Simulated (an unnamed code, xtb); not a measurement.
**Ranking isomers of C3H8FSi+**

7 gas-phase structures of C3H8FSi+, found in a search over its isomers (lower ones may exist). Each was relaxed with GFN2-xTB; where two conformers were screened, the lower at r2SCAN-D4/def2-SVP//GFN2-xTB is listed:

A. `CC(C)[SiH+]F`, a singlet
B. `C[C@H](F)C[SiH2+]`, a singlet
C. `CC[Si+](C)F`, a singlet
D. a singlet given by its coordinates
E. `C[C+](C)[SiH2]F`, a singlet
F. a singlet given by its coordinates
G. `CCC[SiH+]F`, a singlet

F (Å):

```xyz
13

C    -0.4025    2.0829    1.7065
C    -0.0742    2.0313    0.3647
C    -0.0162    0.8176   -0.4263
F     1.9637    0.5587    2.0144
Si    1.4475    1.9184    2.6572
H    -0.9308    1.2209    2.1049
H    -0.7473    3.0345    2.0938
H     0.1952    2.9524   -0.1425
H     0.9520    0.7273   -0.9253
H    -0.2363   -0.0799    0.1449
H    -0.7315    0.9069   -1.2516
H     1.0350    1.7037    4.0254
H     2.2853    3.0003    2.1925
```

Close contacts (Å): C1–C2 1.38, C1–Si5 2.09, C2–C3 1.45, F4–Si5 1.59, C1–H6 1.09, C1–H7 1.08, C2–H8 1.09, C3–H9 1.09, C3–H10 1.09, C3–H11 1.10, Si5–H12 1.45, Si5–H13 1.45.

D (Å):

```xyz
13

C     0.3173   -0.7881   -0.8190
C     0.0335    0.0539    0.3303
C     1.3710    0.3116   -0.4306
F     1.9744    1.0904    2.3284
Si    1.9205    1.9492    1.0003
H    -0.2111   -0.6220   -1.7453
H     0.6329   -1.8090   -0.6660
H     0.1167   -0.3764    1.3179
H    -0.7349    0.8076    0.2340
H     1.4378    0.9991   -1.2654
H     2.2853   -0.2090   -0.1664
H     3.2618    2.2371    0.5487
H     0.7793    2.8323    1.0063
```

Close contacts (Å): C1–C2 1.45, C1–C3 1.57, C2–C3 1.56, C3–Si5 2.24, F4–Si5 1.58, C1–H6 1.08, C1–H7 1.08, C2–H8 1.08, C2–H9 1.08, C3–H10 1.08, C3–H11 1.08, Si5–H12 1.44, Si5–H13 1.44.

Q: Estimate their order in r2SCAN-D4/def2-SVP//GFN2-xTB energy at these geometries, lowest first.

A: Calculated order at r2SCAN-D4/def2-SVP//GFN2-xTB: C (0.0), F (15.5), G (21.4), A (22.7), E (28.6), D (34.0), B (47.2) kcal/mol.

Energies above the lowest of each column, in kcal/mol; the last columns are at r2SCAN-D4/def2-SVP geometries and were run for some of them only (a dash: not run or not comparable):

```
structure  GFN2-xTB  HF/STO-3G  r2SCAN-D4/def2-SVP//GFN2-xTB  r2SCAN-D4/def2-SVP
        C       0.3        0.0                           0.0                 0.0
        F       6.8       41.9                          15.5                16.8
        G       0.0       19.3                          21.4                   –
        A       3.0       20.1                          22.7                   –
        E      18.3       46.4                          28.6                   –
        D      17.5       66.1                          34.0                   –
        B      28.6       22.2                          47.2                   –
```

r2SCAN-D4/def2-SVP puts C lowest of those it was run on; GFN2-xTB picks G. Some further structures that were screened fall inside this span and aren't listed. Flexible structures stand in one conformer each, not always the lowest. Frequencies (r2SCAN-D4/def2-SVP) were run for C alone.

Over these structures GFN2-xTB departs from r2SCAN-D4/def2-SVP//GFN2-xTB by 6.3 kcal/mol on average once a common shift is removed. The r2SCAN-D4/def2-SVP//GFN2-xTB energy: about 2.2 s on a shared host (unnamed code, xtb 6.7.1).

Hardware used for the timed runs behind this: 2 threads of Arm Neoverse V1. The machines were shared with other jobs. The unnamed code was a development build.
